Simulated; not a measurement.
Values are calculated unless marked as measured or tabulated.
Cn, 112 electrons, occupied as [Rn] 5f14 6d10 7s2 (a chosen configuration; the ground configuration is not known).

Code: a radial shooting solver on a logarithmic mesh with Libxc functionals. Model: non-relativistic Kohn-Sham, revPBE, spin-polarised, spherical densities, point nucleus; relativity is left out, which matters for an element this heavy.

Energy parts (hartree):
| part | energy |
|---|---|
| total | -40943.4282 |
| kinetic | 40936.7252 |
| electron-nucleus | -97049.9759 |
| Hartree | 15770.7910 |
| exchange-correlation | -600.9685 |

Orbitals (lengths in bohr, moments of r in powers of bohr; <r^-3> diverges for s and p1/2):
orbital  occ.  eigenvalue (hartree)      <r^2>   <1/r>  <r^-3>
1s          2             -5554.270  0.0002428   111.4       -
2s          2             -1002.741   0.003674   26.64       -
2p          6             -976.3833   0.002684   26.70   51970
3s          2             -270.0710    0.02150   10.68       -
3p          6             -256.6115    0.01943   10.65   12260
3d         10             -231.4577    0.01444   10.63    2278
4s          2             -76.06845    0.09031   5.027       -
4p          6             -69.43023    0.08893   4.962    3479
4d         10             -56.94885    0.08433   4.839   609.0
4f         14             -39.35147    0.07167   4.663   173.0
5s          2             -18.49651     0.3423   2.482       -
5p          6             -15.58757     0.3597   2.401   979.4
5d         10             -10.29711     0.4034   2.228   153.7
5f         14              -3.52147     0.5346   1.897   33.11
6s          2              -2.88756      1.509   1.121       -
6p          6              -1.93017      1.790   1.026   187.7
6d         10              -0.45152      3.203  0.7772   18.25
7s          2              -0.17470      13.29  0.3660       -

The highest occupied level is 7s at -4.754 eV. Virial ratio -V/T = 2.00016.

Cost: the run behind this took 0.27 s of wall time on one thread (processor not recorded).
